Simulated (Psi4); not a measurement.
C4H9Te, charge +1, singlet, at a GFN2-xTB geometry (a state made from the parent by changing its charge) (core potentials on Te); BLYP/def2-SVP in Psi4.

The Psi4 input:
```
memory 2 GB

molecule mol {
1 1
C    -1.214969    1.155709   -1.636447
C    -0.715999   -0.140974   -1.066523
C     0.658266   -0.578572   -1.507682
C    -1.754504   -1.220492   -0.960147
Te    0.482077    0.131306    0.845938
H    -2.081760    1.520240   -1.088599
H    -1.534241    0.987748   -2.666128
H    -0.447075    1.928696   -1.641150
H     1.465701   -0.521795   -0.664042
H     0.695869   -1.634000   -1.779495
H     1.084615    0.078100   -2.266783
H    -2.626025   -0.876788   -0.406371
H    -1.366999   -2.122793   -0.488040
H    -2.094870   -1.481353   -1.963388
}

set {
  basis def2-svp
  reference rks
  df_basis_scf def2-universal-jkfit
}

energy('blyp')
print_variables()
```

What the program printed (banner, timings and long lists left out):

```
   => Loading Basis Set <=

    Name: DEF2-SVP
    Role: ORBITAL
    Keyword: BASIS

    !!!  WARNING: ECP capability is in beta. Please check occupations closely.  !!!

         ---------------------------------------------------------
                                   SCF
               by Justin Turney, Rob Parrish, Andy Simmonett
                          and Daniel G. A. Smith
                              RKS Reference
         ---------------------------------------------------------

  ==> Geometry <==

    Molecular point group: c1
    Full point group: C1

    Geometry (in Angstrom), charge = 1, multiplicity = 1:

       Center              X                  Y                   Z               Mass
    ------------   -----------------  -----------------  -----------------  -----------------
         C           -1.318401782550     1.126256288905    -1.822446604429    12.000000000000
         C           -0.819431782550    -0.170426711095    -1.252522604429    12.000000000000
         C            0.554833217450    -0.608024711095    -1.693681604429    12.000000000000
         C           -1.857936782550    -1.249944711095    -1.146146604429    12.000000000000
         TE           0.378644217450     0.101853288905     0.659938395571   129.906222748000
         H           -2.185192782550     1.490787288905    -1.274598604429     1.007825032230
         H           -1.637673782550     0.958295288905    -2.852127604429     1.007825032230
         H           -0.550507782550     1.899243288905    -1.827149604429     1.007825032230
         H            1.362268217450    -0.551247711095    -0.850041604429     1.007825032230
         H            0.592436217450    -1.663452711095    -1.965494604429     1.007825032230
         H            0.981182217450     0.048647288905    -2.452782604429     1.007825032230
         H           -2.729457782550    -0.906240711095    -0.592370604429     1.007825032230
         H           -1.470431782550    -2.152245711095    -0.674039604429     1.007825032230
         H           -2.198302782550    -1.510805711095    -2.149387604429     1.007825032230

  Running in c1 symmetry.

  Rotational constants: A =      0.15933  B =      0.05357  C =      0.05248 [cm^-1]
  Rotational constants: A =   4776.69351  B =   1606.12930  C =   1573.44848 [MHz]
  Nuclear repulsion =  273.862055730402176

  Charge       = 1
  Multiplicity = 1
  Electrons    = 56
  Nalpha       = 28
  Nbeta        = 28

  ==> Algorithm <==

  SCF Algorithm Type is DF.
  DIIS enabled.
  MOM disabled.
  Fractional occupation disabled.
  Guess Type is SAD.
  Energy threshold   = 1.00e-06
  Density threshold  = 1.00e-06
  Integral threshold = 1.00e-12

  ==> Primary Basis <==

  Basis Set: DEF2-SVP
    Blend: DEF2-SVP
    Number of shells: 61
    Number of basis functions: 127
    Number of Cartesian functions: 133
    Spherical Harmonics?: true
    Max angular momentum: 2

  Core potential: DEF2-SVP
    Number of shells: 4
    Number of ECP primitives: 18
    Number of ECP core electrons: 28
    Max angular momentum: 3

  ==> DFT Potential <==

   => LibXC <=

    Version 7.1.2
    S. Lehtola, C. Steigemann, M. J. T. Oliveira, and M. A. L. Marques,  SoftwareX 7, 1–5 (2018) (10.1016/j.softx.2017.11.002)

   => Composite Functional: BLYP <=

    BLYP GGA Exchange-Correlation Functional

    P.J. Stephens et. al., J. Phys. Chem., 98, 11623-11627, 1994
    B. Miehlich et. al., Chem. Phys. Lett., 157(3), 200-206 1989

    Deriv               =              1
    GGA                 =           TRUE
    Meta                =          FALSE

    Exchange Hybrid     =          FALSE
    MP2 Hybrid          =          FALSE

   => Exchange Functionals <=

    1.0000     XC_GGA_X_B88

   => Correlation Functionals <=

    1.0000     XC_GGA_C_LYP

   => LibXC Density Thresholds  <==

    XC_GGA_C_LYP:  1.00E-14
    XC_GGA_X_B88:  1.00E-15

   => Molecular Quadrature <=

    Radial Scheme          =       TREUTLER
    Pruning Scheme         =           NONE
    Nuclear Scheme         =       TREUTLER

    Blocking Scheme        =         OCTREE
    BS radius alpha        =              1
    Pruning alpha          =              1
    Radial Points          =             75
    Spherical Points       =            302
    Total Points           =         295770
    Total Blocks           =           2214
    Max Points             =            256
    Max Functions          =            126
    Weights Tolerance      =       1.00E-15

   => Loading Basis Set <=

    Name: DEF2-UNIVERSAL-JKFIT
    Role: JKFIT
    Keyword: DF_BASIS_SCF

  ==> Integral Setup <==

  SCF_SUBTYPE=INCORE selected. In-core MEM_DF algorithm will be used.
  Using in-core AOs.

  ==> MemDFJK: Density-Fitted J/K Matrices <==

    J tasked:                   Yes
    K tasked:                    No
    wK tasked:                   No
    Algorithm:                 Core
    Schwarz Cutoff:           1E-12
    Mask sparsity (%):       0.5704
    Fitting Condition:        1E-10

   => Auxiliary Basis Set <=

  Basis Set: DEF2-UNIVERSAL-JKFIT
    Blend: DEF2-UNIVERSAL-JKFIT
    Number of shells: 200
    Number of basis functions: 680
    Number of Cartesian functions: 845
    Spherical Harmonics?: true
    Max angular momentum: 5

  Minimum eigenvalue in the overlap matrix is 1.9960350737E-03.
  Reciprocal condition number of the overlap matrix is 2.9609103049E-04.
    Using symmetric orthogonalization.

  ==> Pre-Iterations <==

  SCF Guess: Superposition of Atomic Densities via on-the-fly atomic UHF (no occupation information).

   -------------------------
    Irrep   Nso     Nmo
   -------------------------
     A        127     127
   -------------------------
    Total     127     127
   -------------------------

  ==> Iterations <==

                           Total Energy        Delta E     RMS |[F,P]|

   @DF-RKS iter SAD:  -423.26611716891108   -4.23266e+02   0.00000e+00
   @DF-RKS iter   1:  -424.59915887096378   -1.33304e+00   8.49065e-03 DIIS/ADIIS
   @DF-RKS iter   2:  -421.14644319199340    3.45272e+00   1.78428e-02 DIIS/ADIIS
   @DF-RKS iter   3:  -424.95209041676594   -3.80565e+00   5.43346e-03 DIIS/ADIIS
   @DF-RKS iter   4:  -425.23576839051498   -2.83678e-01   1.44553e-03 DIIS/ADIIS
   @DF-RKS iter   5:  -425.25018296398565   -1.44146e-02   7.56108e-04 DIIS/ADIIS
   @DF-RKS iter   6:  -425.25472129717400   -4.53833e-03   1.63353e-04 DIIS/ADIIS
   @DF-RKS iter   7:  -425.25491960926206   -1.98312e-04   6.19713e-05 DIIS
   @DF-RKS iter   8:  -425.25495994530439   -4.03360e-05   1.94090e-05 DIIS
   @DF-RKS iter   9:  -425.25496452823347   -4.58293e-06   2.36267e-06 DIIS
   @DF-RKS iter  10:  -425.25496458781697   -5.95835e-08   7.20722e-07 DIIS
  Energy and wave function converged.

  ==> Post-Iterations <==

   Electrons on quadrature grid:
      Ntotal   =   56.0000019449 ; deviation = 1.945e-06

    Orbital Energies [Eh]
    ---------------------

    Doubly Occupied:

[...]
      28A     -0.384983

    Virtual:

[...]
    Final Occupation by Irrep:
              A
    DOCC [    28 ]
    NA   [    28 ]
    NB   [    28 ]

  @DF-RKS Final Energy:  -425.25496458781697

   => Energetics <=

    Nuclear Repulsion Energy =            273.8620557304021759
    One-Electron Energy =               -1209.9992857041061143
    Two-Electron Energy =                 556.2740949562096375
    DFT Exchange-Correlation Energy =     -45.3918295703226420
    Empirical Dispersion Energy =           0.0000000000000000
    VV10 Nonlocal Energy =                  0.0000000000000000
    Total Energy =                       -425.2549645878169713

Computation Completed

Properties will be evaluated at   0.000000,   0.000000,   0.000000 [a0]

Properties computed using the SCF density matrix

 Multipole Moments:

 ------------------------------------------------------------------------------------
     Multipole            Electronic (a.u.)      Nuclear  (a.u.)        Total (a.u.)
 ------------------------------------------------------------------------------------

 L = 1.  Multiply by 2.5417464519 to convert [e a0] to [Debye]
 Dipole X            :         36.3735832          -36.6490492           -0.2754659
 Dipole Y            :          9.7969984          -10.1202006           -0.3232022
 Dipole Z            :         63.4397555          -64.7954121           -1.3556566
 Magnitude           :                                                    1.4206147

 ------------------------------------------------------------------------------------

  Variable Map:
  ----------------------------------------------------------------------------
[...]
  Array Variable Map:
  ----------------------------------------------------------------------------
[...]
[...]
```
